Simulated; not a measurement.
At71+, configuration [Ne] 3s2 3p2. All-electron calculation, scalar-relativistic Kohn-Sham, PBE, spin-polarised, spherical densities, finite nucleus; open shells are filled with parallel spins first (spin-orbit coupling, left out, can overturn this in heavy ions); Fermi nuclear charge, rms radius 5.5391 fm. Program: a radial shooting solver on a logarithmic mesh with Libxc functionals.

Radial electron density D(r) = 4 pi r^2 rho(r):

| r (bohr) | D(r) (e/bohr) | spin D(r) |
|---|---|---|
| 0.000816 | 11.04 | -0.000140 |
| 0.0009127 | 12.96 | -0.0000813 |
| 0.001013 | 15.00 | 0.0000161 |
| 0.001124 | 17.33 | 0.000174 |
| 0.001257 | 20.20 | 0.000445 |
| 0.001395 | 23.23 | 0.000832 |
| 0.001547 | 26.64 | 0.00141 |
| 0.001731 | 30.77 | 0.00233 |
| 0.001921 | 35.06 | 0.00359 |
| 0.002148 | 40.19 | 0.00557 |
| 0.002384 | 45.42 | 0.00822 |
| 0.002645 | 51.11 | 0.0120 |
| 0.002958 | 57.72 | 0.0178 |
| 0.003283 | 64.24 | 0.0254 |
| 0.003642 | 71.06 | 0.0360 |
| 0.004074 | 78.62 | 0.0520 |
| 0.004521 | 85.69 | 0.0729 |
| 0.005056 | 93.15 | 0.104 |
| 0.00561 | 99.70 | 0.144 |
| 0.006225 | 105.6 | 0.198 |
| 0.006963 | 111.1 | 0.277 |
| 0.007726 | 115.0 | 0.376 |
| 0.008642 | 117.7 | 0.518 |
| 0.009589 | 118.6 | 0.692 |
| 0.01064 | 118.0 | 0.915 |
| 0.0119 | 115.6 | 1.22 |
| 0.01321 | 112.3 | 1.58 |
| 0.01465 | 108.2 | 2.01 |
| 0.01639 | 103.7 | 2.57 |
| 0.01819 | 100.3 | 3.17 |
| 0.02034 | 98.51 | 3.88 |
| 0.02257 | 99.21 | 4.56 |
| 0.02504 | 102.7 | 5.22 |
| 0.02801 | 109.4 | 5.81 |
| 0.03108 | 117.9 | 6.15 |
| 0.03449 | 127.2 | 6.20 |
| 0.03858 | 136.1 | 5.84 |
| 0.0428 | 141.2 | 5.06 |
| 0.04788 | 141.2 | 3.81 |
| 0.05312 | 134.9 | 2.41 |
| 0.05895 | 122.7 | 1.06 |
| 0.06593 | 104.5 | 0.110 |
| 0.07316 | 85.64 | 0.103 |
| 0.08183 | 66.58 | 1.39 |
| 0.0908 | 52.80 | 3.86 |
| 0.1007 | 44.07 | 7.26 |
| 0.1127 | 39.81 | 11.2 |
| 0.125 | 38.62 | 14.3 |
| 0.1387 | 37.58 | 16.0 |
| 0.1552 | 34.46 | 15.8 |
| 0.1722 | 29.05 | 13.8 |
| 0.1926 | 21.41 | 10.4 |
| 0.2137 | 14.21 | 7.06 |
| 0.2371 | 8.256 | 4.19 |
| 0.2652 | 3.911 | 2.04 |
| 0.2943 | 1.658 | 0.887 |
| 0.3266 | 0.5913 | 0.326 |
| 0.3653 | 0.1575 | 0.0899 |
| 0.4053 | 0.03713 | 0.0220 |
| 0.4533 | 0.006053 | 0.00373 |
| 0.503 | 0.0008629 | 0.000554 |

D(r) has 2 maxima, at r = 0.00967, 0.0453 bohr, and minima at 0.0208 bohr, inside which lie 1.95 electrons.

Cost: the calculation behind this needed 0.16 s of wall time on one thread (processor not recorded).
